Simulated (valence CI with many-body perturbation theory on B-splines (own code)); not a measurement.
The numbers below are computed, except where a source is named.
Sensitivity of CI+MBPT for Cf LVIII

Method: relativistic CI+MBPT: five valence electrons over a frozen Dirac-Fock core [Kr], a basis of 6 s, 6 p, 5 d, 5 f, 1 g functions for each j, with the one-electron correlation potential Σ1, the two-electron term Σ2, the three-electron term Σ3, Breit, model QED; selected CI, second order for the rest, scaled by the run's own slope (own B-spline code, finite nucleus).

No measured spectrum was set against this ion. As an estimate, large intervals hold to a few tenths of a per cent, small ones and those within an open d or f shell to about a per cent. Only levels of the ground parity were solved; by the run's estimate the other parity begins above the list, which can be wrong where configurations are misplaced.

The reference run has the lowest level (4d3/2^4 4d5/2) J=5/2 and an ionisation energy of 3582.99 eV. Its largest variational space holds 10000 state functions.

Levels are named by their leading jj configuration (3d3/2^4 stands for four electrons in 3d with j = 3/2), which in mixed levels can hold well under half, so a name can repeat and another be missing. Letters in brackets count levels of one name in rising energy.

Changed runs:
A. orbitals per symmetry with explicit Σ2 and valence Breit (the others get mean screening factors) 5 → 3
B. correlating orbitals by l 3 3 3 3 1 → 4 4 3 0 0
C. size limit of the variational space 10000 → 3000; second order for the rest on → off; scale of Σ1 1 → 0.8
D. scale of Σ1 1 → 0 (bad on purpose)

Excitation energies of the reference run in cm⁻¹, and shifts in cm⁻¹:

| Level | Reference | A | B | C | D |
| --- | --- | --- | --- | --- | --- |
| (4d3/2^3 4d5/2^2) J=5/2 [a] | 577374 | -22 | -660 | -177 | -1664 |
| (4d3/2^3 4d5/2^2) J=7/2 [a] | 630195 | +16 | +90 | -1.3 | -1659 |
| (4d3/2^3 4d5/2^2) J=3/2 [a] | 638794 | +28 | +176 | -509 | -1662 |
| (4d3/2^3 4d5/2^2) J=11/2 | 641071 | +56 | -125 | -445 | -1667 |
| (4d3/2^3 4d5/2^2) J=9/2 | 664888 | +39 | +481 | -114 | -1671 |
| (4d3/2^3 4d5/2^2) J=5/2 [b] | 683131 | +30 | +980 | +48 | -1671 |
| (4d3/2^3 4d5/2^2) J=7/2 [b] | 701303 | +61 | +994 | +103 | -1675 |
| (4d3/2^3 4d5/2^2) J=1/2 | 704863 | +31 | +1242 | -1012 | -1692 |
| (4d3/2^3 4d5/2^2) J=3/2 [b] | 789619 | +151 | +2071 | -427 | -1686 |
| (4d3/2^2 4d5/2^3) J=5/2 [a] | 1200860 | +5.3 | -746 | -741 | -3311 |
| (4d3/2^2 4d5/2^3) J=7/2 [a] | 1244570 | +27 | -106 | -479 | -3323 |
| (4d3/2^2 4d5/2^3) J=11/2 | 1250670 | +68 | -385 | -689 | -3330 |
| Ionisation energy (eV) | 3582.99 | +0.031 | -0.24 | -0.71 | -2.89 |

Cost: 5 timed runs behind this took 28 to 46 s of wall time each (median 42 s), on one thread of Arm Neoverse V2. The hosts were shared with other jobs, which can slow a run.
